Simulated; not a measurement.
`C[Si](C)(F)S` + H–F → `C[Si](C)(F)F` + H₂S at 600 K and 1 bar (ligand exchange at the Si–S bond).

Computed with an electronic-structure code on PBE0-D4/def2-TZVP structures; ΔE is electronic, products minus reactants. CBS: MP2 limit from def2 TZ/QZ plus the TZ coupled-cluster correction, frozen cores. This one scheme is used for every species. Each species was taken in one conformer, which may not be the lowest.

```json
{"species": "`C[Si](C)(F)S`", "CCSD(T)/CBS energy (Eh)": "-867.09893", "H − E (kJ/mol)": "298.6", "S (J/(mol·K))": "480.6"}
{"species": "H–F", "CCSD(T)/CBS energy (Eh)": "-100.39570", "H − E (kJ/mol)": "42.3", "S (J/(mol·K))": "194.0"}
{"species": "`C[Si](C)(F)F`", "CCSD(T)/CBS energy (Eh)": "-568.55831", "H − E (kJ/mol)": "272.9", "S (J/(mol·K))": "433.1"}
{"species": "H₂S", "CCSD(T)/CBS energy (Eh)": "-398.97279", "H − E (kJ/mol)": "60.8", "S (J/(mol·K))": "230.9"}
```

H − E and S are ideal-gas, rigid-rotor, harmonic terms from PBE0-D4/def2-TZVP, for one conformer and one mirror image of each species. 1 Eh = 2625.50 kJ/mol, R = 8.31446 J/(mol·K).

Task: By hand: ΔE, ΔH, ΔS and ΔG.

Result: ΔE = (-568.55831) + (-398.97279) − (-867.09893) − (-100.39570) = -0.03647 Eh = -95.8 kJ/mol. Δ(H − E) = 272.9 + 60.8 − 298.6 − 42.3 = -7.2, so ΔH = -103.0 kJ/mol. ΔS = 433.1 + 230.9 − 480.6 − 194.0 = -10.6 J/(mol·K). ΔG = -103.0 − 600 × (-10.6)/1000 = -96.6 kJ/mol.

Task: By hand: the equilibrium constant, and the temperature at which ΔG would vanish if ΔH and ΔS stayed fixed.

Result: log₁₀ K = −ΔG/(RT ln 10) = 8.4. ΔG = 0 at ΔH/ΔS = 9717 K, far beyond where these terms or the molecules hold.

The number of gas molecules stays the same, so ΔS is small and ΔH decides. A doubt of 5 kJ/mol in ΔE shifts log₁₀ K by 0.4 here. Other conformers and mirror images would add mixing entropy, several J/(mol·K) or more a flexible species. These are equilibria of isolated gas molecules and say nothing of rates. Largest T1 diagnostic: 0.011 (customary marks: 0.02 for closed shells, 0.045 for open ones).

Wall times of runs on species here (2 to 12 atoms): PBE0-D4/def2-TZVP relaxation (4 runs), 0.6 to 29 s each; PBE0-D4/def2-TZVP vibrational analysis (4 runs), 1.2 s to 3 min each. They ran on 2 to 4 threads of Arm Neoverse V1 or Arm Neoverse V2 (where recorded). Some hosts were shared, and the program was a development build.
